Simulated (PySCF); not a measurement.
Species: C₄H₁₀FNSi.
SMILES with atom numbers: `[CH2:1]=[C:2]([CH3:3])[Si@@H:4]([F:5])[NH:6][CH3:7]` (hydrogens: H8, H9 on C1; H10, H11, H12 on C3; H13 on Si4; H14 on N6; H15, H16, H17 on C7)

Theory: PySCF 2.14.0, density-fitted response routines, TDDFT CAM-B3LYP/def2-SVPD, vertical, gas phase, core orbitals frozen in the response. Isolated species at its GFN2-xTB geometry (one conformer only). Torsions of this conformer, `[CH2:1]=[C:2]([CH3:3])[Si@@H:4]([F:5])[NH:6][CH3:7]`: C1–C2–Si4–F5 132°, C2–Si4–N6–C7 57°.

Each state is given a Gaussian of 0.4 eV full width at half maximum, with ε(max) = 2.175×10⁸ f / Δν̃ (Δν̃ the width in cm⁻¹). The cross-section is σ = 3.8235×10⁻²¹ ε cm², given in Mb (10⁻¹⁸ cm²). The width is an assumption, not a result. The curve ends short of the highest state used, and states not computed would add to its high-energy end.

(λ (nm), σ (Mb)): (169.7, 20.91), (172.4, 44.50), (175.2, 71.61), (178.0, 76.32), (180.8, 54.86), (183.6, 27.59), (186.3, 10.54), (189.1, 3.01), (191.9, 0.73), (194.7, 0.20), (197.5, 0.12), (200.2, 0.20), (203.0, 0.38), (205.8, 0.59), (208.6, 0.73), (211.4, 0.72), (214.1, 0.59), (216.9, 0.40), (219.7, 0.22), (222.5, 0.11), (225.3, 0.04), (228.0, 0.02), (230.8, 0.01), (233.6, 0.00)

(1) Locate the maxima and give the states behind the curve.

(2) Coming from long wavelengths, where does ε first pass 100 L mol⁻¹ cm⁻¹?

(3) On this curve, what absorbance would a 10⁻³ mol/L sample give at 222 nm over a 1 cm path?

Answers

(1) 210 nm (5.91 eV), ε about 200, made up of S1 (100%); 177 nm (7.00 eV), ε about 20000, made up of S4 (94%) (ε in L mol⁻¹ cm⁻¹; maxima over ε = 5, shares over 10%). The states used: S1 5.91 eV (f 0.0029); S2 6.52 eV (f 0.0004); S3 6.83 eV (f 0.0062); S4 7.00 eV (f 0.286); S5 7.12 eV (f 0.018); S6 7.50 eV (f 0.026); S7 7.70 eV (f 0.025); S8 7.91 eV (f 0.053).

(2) At about 217 nm (5.71 eV), 0.20 eV below S1.

(3) 222 nm is 5.585 eV, where ε is about 32 L mol⁻¹ cm⁻¹, so A = ε c l ≈ 0.032 (Beer–Lambert, with the gas-phase spectrum and the assumed width).

The TDDFT CAM-B3LYP/def2-SVPD run behind this (17 atoms in its input) needed 2.3 min of wall time on one thread of Intel Xeon at 2.5 GHz, with a peak memory of 1 GiB. The host was shared with other jobs.
